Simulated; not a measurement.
fac-[Mn(NCS)3(NH3)3]- (C₃H₉MnN₆S₃⁻). The state is a doublet with charge -1. Geometry PBE-D4/def2-SVP.

Cartesian coordinates in Å:
```
Mn 0.151 -0.146 0.121
N 2.023 0.021 -0.242
C 3.063 0.400 -0.712
S 4.468 0.929 -1.362
N -1.935 -0.167 0.368
H -2.570 0.468 -0.135
H -2.086 -0.024 1.379
H -2.229 -1.135 0.160
N 0.161 -0.028 2.033
C -0.093 0.306 3.159
S -0.450 0.772 4.686
N -0.014 -0.116 -1.972
H -0.665 0.500 -2.479
H -0.232 -1.089 -2.240
H 0.938 0.079 -2.321
N -0.076 -2.034 -0.104
C -0.502 -3.096 -0.472
S -1.095 -4.532 -0.985
N 0.229 1.950 0.225
H 0.165 2.168 1.232
H -0.432 2.566 -0.269
H 1.183 2.210 -0.071
```

LC-ωPBE has ω = 0.4 bohr⁻¹. Single mean-field runs in def2-TZVP are fitted with def2-universal-jkfit. At PBE-D4/def2-SVP the highest occupied level of the charge -1 doublet lies above zero (up to 0.53 eV). By energy differences its removal costs 2.40 eV (vertical, to the charge 0 triplet, at PBE0-D4/def2-TZVP). At PBE0-D4/def2-TZVP a quartet of charge -1 lies 0.68 eV below the doublet, each at its own geometry.

Question: Estimate the α-spin orbital energies around the gap (eV) with PBE-D4/def2-SVP, r2SCAN-D4/def2-TZVP, PBE0-D4/def2-SVP, PBE0-D4/def2-TZVP, LC-ωPBE/def2-TZVP.

Answer: 
```
orbital  PBE-D4/def2-SVP  r2SCAN-D4/def2-TZVP  PBE0-D4/def2-SVP  PBE0-D4/def2-TZVP  LC-ωPBE/def2-TZVP
 HOMO−5            -1.50                -2.22             -2.71              -3.09              -5.66
 HOMO−4            -1.50                -2.21             -2.71              -3.09              -5.66
 HOMO−3            -1.40                -2.13             -2.63              -3.01              -5.58
 HOMO−2            -0.59                -1.49             -2.25              -2.64              -5.11
 HOMO−1             0.13                -0.70             -1.59              -2.01              -4.45
   HOMO             0.14                -0.70             -1.59              -2.01              -4.45
   LUMO             1.73                 1.92              2.56               2.07               4.04
 LUMO+1             2.17                 2.18              3.89               3.21               5.37
 LUMO+2             2.17                 2.18              3.90               3.22               5.38
 LUMO+3             3.48                 3.42              4.63               3.99               5.99
 LUMO+4             3.49                 3.43              4.70               4.09               6.39
 LUMO+5             3.80                 3.54              4.71               4.09               6.40
 β HOMO             0.53                -0.21             -1.18              -1.59              -4.10
 β LUMO             1.03                 1.04              2.52               2.05               4.03
```

Wall-clock times with 22 atoms in the input: PBE0-D4/def2-SVP single point, 6 s; PBE0-D4/def2-TZVP single point, 7 s; PBE-D4/def2-SVP single point, 7 s; r2SCAN-D4/def2-TZVP single point, 11 s; LC-wPBE/def2-TZVP single point, 14 s. They ran on one NVIDIA H100 GPU, with 2 threads of AMD EPYC 7R13. Launch command: `dft run in.yaml --threads 2 --pin off --events-out ev --progress --plain --max-ram 22528MiB --backend cuda --devices 0, --max-vram 18GiB`. This isn't a like-for-like benchmark. The hosts and some GPUs were shared, and the program was a development build.
